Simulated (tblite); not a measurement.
Compound: C3H10NOSi2 (doublet state).
Geometry (GFN2-xTB, Å), atoms numbered from 1 in this order:
```
atom  x, y, z in Å
C1    -2.718    0.003    0.875
C2    -1.811   -0.432   -0.271
C3    -0.715   -1.360    0.097
Si4    0.453   -0.079   -0.571
N5     1.518    0.832    0.425
Si6    3.211    0.565    0.655
O7    -1.028    0.662   -0.759
H8    -2.111    0.390    1.689
H9    -3.391    0.784    0.532
H10   -3.298   -0.846    1.229
H11   -2.432   -0.810   -1.097
H12   -0.838   -2.344    0.505
H13    1.108   -0.372   -1.839
H14    1.079    1.516    1.019
H15    3.890    0.736   -0.630
H16    3.637    1.564    1.634
H17    3.438   -0.797    1.147
```

Computed geometry: GFN2-xTB, gas phase. This method treats the open shell by occupation alone, without spin polarisation.

Masses are those of the commonest isotopes; rigid-rotor values at the optimised geometry. The values belong to one conformer with, in the numbering `[CH3:1][C@@H:2]1[CH:3][Si@H:4]([NH:5][SiH3:6])[O:7]1`, C3–Si4–N5–Si6 101°.

(1) Give the principal moments of inertia and the rotational constants in cm⁻¹.

(2) Classify the top.

(3) Is it planar, by Δ = Ic − Ia − Ib?

(4) Give the other two planar moments, Paa and Pbb, and the rms extents of the mass along the axes.

(5) Estimate the classical rotational partition function at 50 K, 100 K and 500 K.

Answers

(1) Ia = 101.51, Ib = 604.06, Ic = 611.29 u·Å²; 505379 MHz·u·Å²/I gives 4979, 836.6 and 826.7 MHz, that is A = 0.16607, B = 0.02791, C = 0.02758 cm⁻¹.

(2) A near-prolate asymmetric top: κ = (2 × 836.6 − 4979 − 826.7)/(4979 − 826.7) = -1.00.

(3) Not planar: Δ = Ic − Ia − Ib = -94.28 u·Å². For a rigid frame Δ = −2 Σ m c², so Σ m c² = 47.14 u·Å² lies off the ab plane: 10.37 from hydrogen and 36.77 from heavier atoms. The atom farthest from that plane is 2.26 Å away.

(4) Paa = Σ m a² = (Ib + Ic − Ia)/2 = 556.92 and Pbb = Σ m b² = (Ia + Ic − Ib)/2 = 54.37 u·Å². With the mass M = 132.03 u, the rms extents √(P/M) along a, b and c are 2.05, 0.64, 0.60 Å.

(5) Point group C1, symmetry number σ = 1; q = (√π/σ)·√((kT/h)³/(ABC)), k/h = 20836.6 MHz/K: 32100 at 50 K, 90800 at 100 K, 1020000 at 500 K.

For this open shell read J as N, the rotation without spin; fine and hyperfine splittings come on top. Its lowest GFN2-xTB frequency is 14 cm⁻¹, too small to tell a flat minimum from a shallow saddle. Zero-point vibration and centrifugal distortion are left out.

Wall time of the runs with 17 atoms in the input: GFN2-xTB harmonic vibrations run, 0.67 s; GFN2-xTB geometry optimisation, 1.9 s. They ran on one thread of Arm Neoverse V1. Each time covers all that its run computed. The hosts were shared, so the times are rough.
